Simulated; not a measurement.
All-electron atom: Cm2+ in [Rn] 5f8. Method: Dirac Kohn-Sham, BLYP, spin-unpolarised, spherical densities, finite nucleus; open shells are shared between the two j in proportion to 2j + 1; Fermi nuclear charge, rms radius 5.8153 fm; computed with a radial shooting solver on a logarithmic mesh with Libxc functionals.

Normalised radial functions P(r) = r R(r) (large component), r in bohr:

| r | 6p1/2 | 6p3/2 |
|---|---|---|
| 0.000524 | 0.0078 | 0.0004 |
| 0.0006051 | 0.0089 | 0.0005 |
| 0.0007045 | 0.0101 | 0.0007 |
| 0.0008136 | 0.0115 | 0.0009 |
| 0.0009471 | 0.0131 | 0.0013 |
| 0.001094 | 0.0149 | 0.0016 |
| 0.001273 | 0.0171 | 0.0021 |
| 0.001471 | 0.0194 | 0.0028 |
| 0.001712 | 0.0224 | 0.0037 |
| 0.001977 | 0.0256 | 0.0047 |
| 0.002283 | 0.0294 | 0.0061 |
| 0.002658 | 0.0340 | 0.0079 |
| 0.00307 | 0.0391 | 0.0102 |
| 0.003574 | 0.0455 | 0.0132 |
| 0.004128 | 0.0524 | 0.0168 |
| 0.004805 | 0.0610 | 0.0216 |
| 0.005549 | 0.0703 | 0.0273 |
| 0.00646 | 0.0815 | 0.0346 |
| 0.007461 | 0.0934 | 0.0431 |
| 0.008616 | 0.1066 | 0.0532 |
| 0.01003 | 0.1216 | 0.0657 |
| 0.01158 | 0.1365 | 0.0794 |
| 0.01349 | 0.1520 | 0.0954 |
| 0.01558 | 0.1655 | 0.1116 |
| 0.01813 | 0.1768 | 0.1289 |
| 0.02094 | 0.1827 | 0.1440 |
| 0.02438 | 0.1811 | 0.1564 |
| 0.02815 | 0.1693 | 0.1622 |
| 0.03251 | 0.1450 | 0.1592 |
| 0.03785 | 0.1036 | 0.1430 |
| 0.04371 | 0.0488 | 0.1128 |
| 0.05089 | -0.0230 | 0.0637 |
| 0.05877 | -0.0984 | 0.0023 |
| 0.06842 | -0.1747 | -0.0723 |
| 0.07902 | -0.2298 | -0.1422 |
| 0.09199 | -0.2521 | -0.1997 |
| 0.1062 | -0.2252 | -0.2222 |
| 0.1227 | -0.1451 | -0.1997 |
| 0.1428 | -0.0105 | -0.1209 |
| 0.165 | 0.1401 | -0.0022 |
| 0.192 | 0.2803 | 0.1423 |
| 0.2218 | 0.3491 | 0.2579 |
| 0.2582 | 0.3148 | 0.3109 |
| 0.2982 | 0.1720 | 0.2654 |
| 0.3471 | -0.0634 | 0.1141 |
| 0.4009 | -0.3011 | -0.0930 |
| 0.463 | -0.4729 | -0.3000 |
| 0.539 | -0.5082 | -0.4405 |
| 0.6225 | -0.3727 | -0.4424 |
| 0.7246 | -0.0778 | -0.2876 |
| 0.8369 | 0.2734 | -0.0239 |
| 0.9743 | 0.6225 | 0.3062 |
| 1.125 | 0.8568 | 0.5917 |
| 1.31 | 0.9611 | 0.8004 |
| 1.513 | 0.9271 | 0.8815 |
| 1.747 | 0.7970 | 0.8526 |
| 2.034 | 0.6066 | 0.7325 |
| 2.349 | 0.4217 | 0.5731 |
| 2.734 | 0.2562 | 0.3978 |
| 3.158 | 0.1422 | 0.2535 |
| 3.676 | 0.0666 | 0.1395 |
| 4.246 | 0.0280 | 0.0694 |
| 4.943 | 0.0093 | 0.0282 |
| 5.708 | 0.0027 | 0.0101 |

6p1/2: eigenvalue -45.729 eV, 4 radial nodes at r = 0.0486, 0.144, 0.334, 0.749 bohr, <r> = 1.52 bohr, 90 % of the charge inside 2.20 bohr. 6p3/2: eigenvalue -34.320 eV, 4 radial nodes at r = 0.0591, 0.165, 0.377, 0.846 bohr, <r> = 1.78 bohr, 90 % of the charge inside 2.58 bohr.

Time and hardware: the calculation behind this took 0.26 s of wall time on one thread of Arm Neoverse N1. The host was shared with other jobs, which can slow a run.
